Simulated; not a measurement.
The numbers below are computed, except where a source is named.
Ts, configuration [Rn] 5f14 6d8 7s2 7p5 7d2 (a chosen configuration; the ground configuration is not known).

Level of theory: scalar-relativistic Kohn-Sham, XLYP, spin-polarised, spherical densities, finite nucleus; open shells are filled with parallel spins first (spin-orbit coupling, left out, can overturn this in heavy ions); Fermi nuclear charge, rms radius 6.13 fm (estimated from 0.836 A^(1/3) + 0.57 fm) (a radial shooting solver on a logarithmic mesh with Libxc functionals).

Energy parts (hartree):
| part | energy |
|---|---|
| total | -52889.9711 |
| kinetic | 73103.8277 |
| electron-nucleus | -143644.6258 |
| Hartree | 18397.3944 |
| exchange-correlation | -746.5673 |

Orbitals (lengths in bohr, moments of r in powers of bohr; r(max) is where P^2 peaks):
orbital,occ.,eigenvalue (hartree),r(max)
1s up,1,-7986.358,0.004617
1s down,1,-7986.357,0.004617
2s up,1,-1664.645,0.03127
2s down,1,-1664.640,0.03127
2p up,3,-1206.955,0.02996
2p down,3,-1206.950,0.02996
3s up,1,-451.8780,0.09149
3s down,1,-451.8753,0.09149
3p up,3,-330.5761,0.1018
3p down,3,-330.5735,0.1018
3d up,5,-263.8440,0.08481
3d down,5,-263.8399,0.08481
4s up,1,-132.8590,0.2033
4s down,1,-132.8540,0.2033
4p up,3,-93.70036,0.2319
4p down,3,-93.69605,0.2319
4d up,5,-68.37365,0.2351
4d down,5,-68.36858,0.2351
4f up,7,-45.76673,0.1973
4f down,7,-45.76182,0.1973
5s up,1,-36.81360,0.4030
5s down,1,-36.80286,0.4030
5p up,3,-23.61796,0.4682
5p down,3,-23.60840,0.4683
5d up,5,-14.22118,0.5135
5d down,5,-14.21156,0.5135
5f up,7,-5.74918,0.5552
5f down,7,-5.73510,0.5551
6s up,1,-8.17065,0.7828
6s down,1,-8.14095,0.7820
6p up,3,-4.36099,0.9516
6p down,3,-4.31140,0.9499
6d up,5,-1.65361,1.165
6d down,3,-1.59679,1.164
7s up,1,-1.29368,1.628
7s down,1,-1.24668,1.630
7p up,3,-0.48052,2.181
7p down,2,-0.44227,2.186
7d up,2,-0.04333,3.835

The highest occupied level is 7d up at -1.179 eV. The electron density at the nucleus is 6.522e+07 e/bohr^3 (large components only). The spin density at the nucleus is -94.2 e/bohr^3 (1s -5.1, 2s -17.3, 3s 10.3, 4s 12.2, 5s -3.2, 6s -158.5, 7s 67.3). Summed over all electrons, <r^2> = 143.7 bohr^2, which gives a Langevin (diamagnetic) susceptibility term of -114 x 10^-6 cm^3/mol. The density falls to 0.001 e/bohr^3 at r = 5.41 bohr. Spin moment in Bohr magnetons: 5.

The calculation behind this took 0.41 s of wall time on one thread (processor not recorded).
